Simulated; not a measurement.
Match the barriers

Saddle point of C₂H₈BNO, singlet (C₂H₈BNO ([CH3][NH][B]([CH3])[OH]) → CH₃BO ([CH3][B][O]) + CH₅N ([CH3][NH2]) (still joined by a long B–N bond); bonds formed: N2–H5; bonds broken: O4–H5; bonds weakened to dative contacts: B1–N2), PBE0-D4/def2-TZVP structure:

```csv
atom,x (Å),y (Å),z (Å)
B1,-0.6082,0.6839,0.3820
N2,0.9174,0.4470,0.0242
C3,1.4680,-0.9022,0.0522
O4,-0.4786,1.3881,1.4757
H5,0.7471,1.1139,1.0733
C6,-1.8090,0.1277,-0.4485
H7,1.2569,0.9732,-0.7735
H8,2.5596,-0.8796,0.0619
H9,1.1371,-1.4949,-0.8058
H10,1.1320,-1.4028,0.9623
H11,-1.8097,0.5343,-1.4657
H12,-1.7480,-0.9609,-0.5552
H13,-2.7646,0.3722,0.0171
```

Computed with an electronic-structure code (basis: def2-TZVPP, with def2-QZVPP for the basis limit); correlated methods freeze the cores. Extrapolation: Hartree–Fock as exp(−7.88 √X), correlation as X^−2.97. Four methods, as single points on the PBE0-D4 structures, gave these electronic barriers from the start structure: 39.31, 43.95, 50.45, 58.33 kcal/mol.

(1) The methods were, in alphabetical order, BHLYP-D4, HF, PBE-D4, PBE0-D4. Which gave which? (A judgement: the text doesn't fix the answer.)

No T1 diagnostic of these runs exceeds 0.015.

Answers

(1) The calculation gives: PBE-D4 39.31; PBE0-D4 43.95; BHLYP-D4 50.45; HF 58.33 kcal/mol. For comparison, CCSD(T) at an estimated basis limit (MP2 extrapolated from triple and quadruple zeta, plus CCSD(T) − MP2 in triple zeta) gives 45.82 kcal/mol.

Labels in which every atom is bracketed show which atoms are joined, not bond orders.

For scale, one of the runs: CCSD(T)/def2-TZVPP, 267 basis functions, launched by `dft run in.yaml --threads 8 --pin off --events-out ev --progress --plain --max-ram 19148MiB`. The run took 100 s on 8 CPU threads of an Arm Neoverse V1 (shared host), with 7.2 GiB of host memory at its peak.
